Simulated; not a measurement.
Problem. The bohrium ion Bh10+ is in [Hg] 5f13 6p4. Calculated with a radial shooting solver on a logarithmic mesh with Libxc functionals: scalar-relativistic Kohn-Sham, BLYP, spin-polarised, spherical densities, finite nucleus; Fermi nuclear charge, rms radius of each element as measured or else 0.836 A^(1/3) + 0.57 fm. Open shells are filled with parallel spins first. One electron is removed from 6s, 5d, 6p, 5f in turn, with full relaxation. Which removal costs least, and what does each cost?

Solution. 6p 189.41 eV; 5f 196.76 eV; 6s 251.35 eV; 5d 370.16 eV. The 6p electron leaves first.

Time and hardware: 5 timed runs behind this took 0.41 s of wall time each, on one thread (processor not recorded).
